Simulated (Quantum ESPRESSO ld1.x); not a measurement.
Md63+, 38 electrons, occupied as [Kr] 4d1.75 5d0.25 (fractional occupations, a model configuration). All-electron calculation, Dirac Kohn-Sham, B86b exchange with PBE correlation, spin-unpolarised, spherical densities, point nucleus; open shells fill j = l - 1/2 first. Program: ld1.x of Quantum ESPRESSO 7.5.

Unscreened Slater integrals over Kohn-Sham orbitals (cm^-1). Large and small components are both included. Empty in this configuration: 4d5/2.

\begin{tabular}{lr}
integral & value \\ \hline
F0(5d3/2,5d3/2) & 428850 \\
F2(5d3/2,5d3/2) & 218590 \\
F0(5d3/2,4d3/2) & 517160 \\
F2(5d3/2,4d3/2) & 186730 \\
G0(5d3/2,4d3/2) & 48552 \\
G2(5d3/2,4d3/2) & 59075 \\
F0(5d3/2,4p3/2) & 509490 \\
F2(5d3/2,4p3/2) & 189100 \\
G1(5d3/2,4p3/2) & 40705 \\
G3(5d3/2,4p3/2) & 45179 \\
F0(5d3/2,4p1/2) & 523610 \\
G1(5d3/2,4p1/2) & 53381 \\
F0(5d3/2,4d5/2) & 513400 \\
F2(5d3/2,4d5/2) & 189220 \\
G2(5d3/2,4d5/2) & 57739 \\
G4(5d3/2,4d5/2) & 51080 \\
F0(4d3/2,4d3/2) & 750830 \\
F2(4d3/2,4d3/2) & 377150 \\
F0(4d3/2,4p3/2) & 729230 \\
F2(4d3/2,4p3/2) & 365290 \\
G1(4d3/2,4p3/2) & 433520 \\
G3(4d3/2,4p3/2) & 281700 \\
F0(4d3/2,4p1/2) & 770740 \\
G1(4d3/2,4p1/2) & 489320 \\
F0(4d3/2,4d5/2) & 740000 \\
F2(4d3/2,4d5/2) & 372250 \\
G2(4d3/2,4d5/2) & 367710 \\
G4(4d3/2,4d5/2) & 251070 \\
F0(4p3/2,4p3/2) & 712780 \\
F2(4p3/2,4p3/2) & 365640 \\
F0(4p3/2,4p1/2) & 749230 \\
G2(4p3/2,4p1/2) & 350910 \\
F0(4p3/2,4d5/2) & 719700 \\
F2(4p3/2,4d5/2) & 363150 \\
G1(4p3/2,4d5/2) & 441570 \\
G3(4p3/2,4d5/2) & 285440 \\
F0(4p1/2,4p1/2) & 795920 \\
F0(4p1/2,4d5/2) & 758790 \\
G3(4p1/2,4d5/2) & 300650 \\
F0(4d5/2,4d5/2) & 729860 \\
F2(4d5/2,4d5/2) & 368600 \\
F4(4d5/2,4d5/2) & 251450 \\
\end{tabular}

The calculation behind this took 0.67 s (wall time) on one thread of Intel Xeon at 2.6 GHz. The host was shared with other jobs, which can slow a run.
